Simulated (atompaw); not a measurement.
**Pseudopotential generation for Sr (Z = 38): PAW (atompaw), PBEsol, scalar-relativistic.**

strontium, PAW, made with atompaw 4.2.0.5 (PBEsol, scalar-relativistic). Core [Ar] 3d10, reference 4s2 4p6 4d0 5s2 5p0. Waves: 4s (bound); 5s (bound); 4p (bound); 5p (bound, empty); 4d (bound, empty); 4d channel at 1.3 Ry. Local part: ultrasoft scheme with l = 3 at 0.5 Ry, radius 2.30 bohr. Core correction: smooth core density matched at 2.00 bohr. Augmentation charge: gaussian compensation charge, radius 2.40 bohr; PAW radius 3.00 bohr; waves and projectors: bloechl.

All-electron outer shells of the reference configuration (PBEsol, scalar-relativistic, ld1.x):

| shell | level (eV) | outermost node (bohr) | outermost maximum (bohr) |
| --- | --- | --- | --- |
| 3p | -255.90 | 0.19 | 0.43 |
| 3d | -128.02 | – | 0.38 |
| 4s | -40.87 | 0.59 | 1.19 |
| 4p | -22.81 | 0.61 | 1.33 |
| 5s | -3.54 | 1.65 | 3.67 |
| 4d | -1.29 | 0.65 | 2.12 |
| 5p | -1.27 | 1.96 | 4.83 |

Calculated quality:

* Cutoffs needed: 21 Ry and 30 Ry (the cutoffs (Ry, on a coarse ladder) from which the occupation-weighted sum of valence levels, in a spherical-Bessel basis at the reference potential, stays within 10 and 1 mRy of its value at 400 Ry)
* Ghost test: no extra level below or beside the all-electron valence levels (s, p, d, f tested) (spherical-Bessel basis up to 400 Ry, 20 bohr box)
* Lowest eigenvalue of the overlap operator: 0.48 (s channel)
* Overlap eigenvalues printed by atompaw (projector basis): 0.25, 0.25, 0.853, 4.41, 4.85, 12.1
* Share of each valence orbital outside the PAW sphere: 4s 0 %, 5s 81 %, 4p 2 %, 5p 94 %, 4d 52 %

Generation and tests took about 5.3 s on one core of a shared server CPU.
